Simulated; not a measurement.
The first iterations of a band of BFH2O2 + H3N (10 atoms, charge 0, multiplicity 1).

Method: RKS BLYP-D4/cc-pVDZ.

- movable images: 7
- climbing image: yes
- spring: 5.0 eV/Å²
- optimiser: quadratic models (default)
- start path: through a guess of the saddle point
- force threshold: 0.03 eV/Å
- iteration limit: 60
- end points: relaxed

Initial state:

```xyz
10
Properties=species:S:1:pos:R:3
B -0.291 0.315 -0.986
F 0.622 -0.455 -1.639
O 0.036 1.581 -0.553
O -1.547 -0.205 -0.815
H 1.176 -1.331 0.706
N 0.688 -1.007 1.555
H 0.960 1.805 -0.779
H -2.130 0.437 -0.363
H 0.797 0.019 1.538
H -0.310 -1.158 1.337
```

Final state:

```xyz
10
Properties=species:S:1:pos:R:3
B -0.644 0.287 -0.025
F 2.136 -0.405 -0.847
O -0.047 1.233 -0.820
O -2.010 0.103 -0.012
H 1.445 -0.793 -0.255
N 0.180 -0.620 0.808
H 0.907 0.996 -0.938
H -2.432 0.660 -0.697
H 0.810 -0.131 1.456
H -0.345 -1.330 1.331
```

| iteration | highest image above the first end (eV) | largest band force component (eV/Å) |
| --- | --- | --- |
| 1 | 2.652 | 9.298 |
| 2 | 1.207 | 4.014 |
| 3 | 1.004 | 2.643 |
| 4 | 0.901 | 1.485 |
| 5 | 0.833 | 1.536 |

Question: Does the band converge within its limit, and where does its top end?

Answer: The run converged. It ended after 17 iterations with the highest image 0.975 eV above the first end. The profile has 2 maxima (images 1, 5) with wells between them (image 3): this band takes more than one step, which may be the mechanism or a detour left from its start path. A structure lower than the first end lies on the path between it and the top, so the climb from that side starts below the end, which may itself be a saddle point or a shallow side well. A vibrational analysis at the climbing image gives one clearly imaginary mode, 812i cm⁻¹: a first-order saddle point. The orbitals stay closed-shell, which can raise the energy where a bond breaks towards radicals; this wasn't checked here.

Time of the run: 90 s on 2 threads of Intel(R) Xeon(R) 6975P-C (Granite Rapids) (shared host), peak memory 0.15 GiB.
